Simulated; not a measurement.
Values are calculated unless marked as measured or tabulated.
Te3+, 49 electrons, occupied as [Kr] 4d10 5s2 5p1 (the NIST ground configuration). Level of theory: Dirac Kohn-Sham, PBEsol, spin-unpolarised, spherical densities, finite nucleus; open shells fill j = l - 1/2 first; Fermi nuclear charge, rms radius 4.7423 fm (a radial shooting solver on a logarithmic mesh with Libxc functionals).

Radial electron density D(r) = 4 pi r^2 rho(r):

r (bohr)  D(r) (e/bohr)
0.005054          24.05
0.005884          29.24
0.00685           35.05
0.007911          41.00
0.00921           47.51
0.01072           53.91
0.01248           59.71
0.01453           64.37
0.01678           67.25
0.01954           68.34
0.02274           67.37
0.02648           64.81
0.03082           61.68
0.0356            59.53
0.04144           59.63
0.04824           63.14
0.05616           69.90
0.06538           78.12
0.07551           84.47
0.0879            86.64
0.1023            82.64
0.1191            74.00
0.1387            65.15
0.1615            61.06
0.1865            63.38
0.2171            69.36
0.2527            72.31
0.2942            66.62
0.3425            52.56
0.3955            37.16
0.4605            25.94
0.5361            22.92
0.6241            25.04
0.7265            26.63
0.839             24.57
0.9768            19.16
1.137             13.00
1.324             8.169
1.541             5.156
1.78              3.484
2.072             2.312
2.412             1.407
2.808            0.7266
3.269            0.3036
3.806           0.09948
4.395           0.02669
5.117          0.004850
5.957         0.0006094

D(r) has 4 maxima, at r = 0.0195, 0.0858, 0.249, 0.721 bohr, and minima at 0.0383, 0.164, 0.528 bohr, inside which lie 2.03, 11.22, 28.95 electrons.

Time and hardware: the calculation behind this took 0.17 s (wall time) on one thread (processor not recorded).
